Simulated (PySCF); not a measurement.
Isomers of C6H11P, mass 114.060 u with the commonest isotopes. Level of theory: CAM-B3LYP/def2-SVPD in PySCF (dipole) on a GFN2-xTB geometry, gas phase. One conformer each, none proved a minimum here; rigid rotors.

Task: Order these by rotational constant A, smallest first.
A. `CC(C)(C)P1C=C1`
B. `[CH2:1]=[P:2][CH:3]1[CH2:4][CH2:5][CH2:6][CH2:7]1` with C1–P2–C3–C4 96°, P2–C3–C4–C5 144°, C3–C4–C5–C6 -39°, C4–C5–C6–C7 41°, C5–C6–C7–C3 -28°
C. `[CH3:1][C:2]#[C:3][PH:4][CH2:5][CH2:6][CH3:7]` with C3–P4–C5–C6 -72°, P4–C5–C6–C7 -61°
D. `[CH:1]#[C:2][CH2:3][P:4]([CH3:5])[CH2:6][CH3:7]` with C2–C3–P4–C5 -69°, C3–P4–C6–C7 175°
E. `[CH3:1][C:2]1=[CH:3][P:4]([CH3:5])[CH2:6][CH2:7]1` with C2–C3–P4–C5 90°, C3–P4–C6–C7 16°, P4–C6–C7–C2 -20°, C1–C2–C7–C6 -167°

Result: C (3309 MHz), A (3421 MHz), E (3826 MHz), B (5062 MHz), D (5372 MHz).

Task: Order these by dipole moment, smallest first.
A. `[CH2:1]=[P:2][CH:3]1[CH2:4][CH2:5][CH2:6][CH2:7]1` with C1–P2–C3–C4 96°, P2–C3–C4–C5 144°, C3–C4–C5–C6 -39°, C4–C5–C6–C7 41°, C5–C6–C7–C3 -28°
B. `[CH3:1][C:2]1=[CH:3][P:4]([CH3:5])[CH2:6][CH2:7]1` with C2–C3–P4–C5 90°, C3–P4–C6–C7 16°, P4–C6–C7–C2 -20°, C1–C2–C7–C6 -167°
C. `[CH3:1][C:2]#[C:3][PH:4][CH2:5][CH2:6][CH3:7]` with C3–P4–C5–C6 -72°, P4–C5–C6–C7 -61°

Result: A (1.39 D), C (1.57 D), B (1.89 D).

Task: Order these by rotational constant C, smallest first.
A. `[CH2:1]=[P:2][CH:3]1[CH2:4][CH2:5][CH2:6][CH2:7]1` with C1–P2–C3–C4 96°, P2–C3–C4–C5 144°, C3–C4–C5–C6 -39°, C4–C5–C6–C7 41°, C5–C6–C7–C3 -28°
B. `[CH3:1][C:2]1=[CH:3][P:4]([CH3:5])[CH2:6][CH2:7]1` with C2–C3–P4–C5 90°, C3–P4–C6–C7 16°, P4–C6–C7–C2 -20°, C1–C2–C7–C6 -167°
C. `CC(C)(C)P1C=C1`
D. `[CH3:1][C:2]#[C:3][PH:4][CH2:5][CH2:6][CH3:7]` with C3–P4–C5–C6 -72°, P4–C5–C6–C7 -61°
E. `[CH:1]#[C:2][CH2:3][P:4]([CH3:5])[CH2:6][CH3:7]` with C2–C3–P4–C5 -69°, C3–P4–C6–C7 175°

Result: D (926.3 MHz), E (1003 MHz), A (1182 MHz), B (1419 MHz), C (1662 MHz).

```tsv
SMILES	point group	Ia (u·Å²)	Ib (u·Å²)	Ic (u·Å²)	κ	μa (D)	μb (D)	μc (D)
C=PC1CCCC1	C1	99.84	380.68	427.47	-0.93	0.90	0.59	0.88
CC(C)(C)P1C=C1	Cs	147.71	296.41	304.07	-0.95	0.06	1.39	0.00
CC1=CP(C)CC1	C1	132.07	311.52	356.09	-0.83	1.36	0.49	1.22
CC#CPCCC	C1	152.73	467.00	545.59	-0.87	0.61	1.02	1.03
C#CCP(C)CC	C1	94.07	456.02	504.07	-0.95	0.97	0.12	1.25
```

Time and hardware: 5 timed runs behind this (TDDFT CAM-B3LYP/def2-SVPD; inputs of 18 atoms) took 69 s to 2.4 min of wall time each (median 1.8 min), on one thread of Intel Xeon Platinum 8259CL (where recorded). Some hosts were shared, so the times are rough.
